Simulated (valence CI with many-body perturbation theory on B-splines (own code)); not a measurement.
Questions on Ra⁴⁸⁺

Computed by valence CI with perturbative core correlation (CI+MBPT): four valence electrons over a frozen Dirac-Fock core [Kr], radial functions for each j: 9 s, 9 p, 10 d, 8 f, 5 g, 3 h, 1 i, with the one-electron correlation potential Σ1 (screened to all orders), the two-electron term Σ2, the three-electron term Σ3, Breit, model QED; selected single and double excitations, second order for the rest (own B-spline code, finite nucleus).

The last digits are not significant, and no measured levels were compared; by estimate large intervals hold to a few tenths of a per cent, small ones and those within an open d or f shell to about a per cent. The list stops below the first excitations out of the core. Only levels of the ground parity were solved; by the run's estimate the other parity begins above the list, which can be wrong where configurations are misplaced.

Levels are named by their leading jj configuration (3d3/2^4 stands for four electrons in 3d with j = 3/2), which in mixed levels can hold well under half, so a name can repeat and another be missing.

Rates and lifetimes use the calculated energies. Strong lines usually hold to 10 to 20 %, long lifetimes can be off by a factor of two.

What is the ground level?

(4d3/2^4) J=0, composition 61 % 4d⁴ ³P + 24 % 4d⁴ ⁵D + 15 % 4d⁴ ¹S.

Name the longest-lived excited levels whose lifetime is computed, and their main decay.

(4d3/2^2 4d5/2^2) J=6 at 93.74 eV lives 4.87 ms, mostly by E2 to (4d3/2^3 4d5/2) J=4. The lifetime of (4d3/2^3 4d5/2) J=4 is too uncertain to give, and may be longer. The lifetime of (4d3/2^3 4d5/2) J=3 is too uncertain to give, and may be longer.

What is the ionisation energy?

2663.7 eV; NIST lists 2662 ± 4 eV (theoretical).

How well does LS coupling describe the low levels?

Among the lowest 20 levels the leading LS term, summed over configurations, holds 49 % on average. For single configurations the figures are 49 % in LS and 98 % in jj coupling. Terms mix most in the J = 4 level at 47.78 eV, where the leading one holds 28 %.

Timing: the run behind this took 2.2 min (wall time) on one thread of Arm Neoverse V1. The host was shared, so the time is rough.
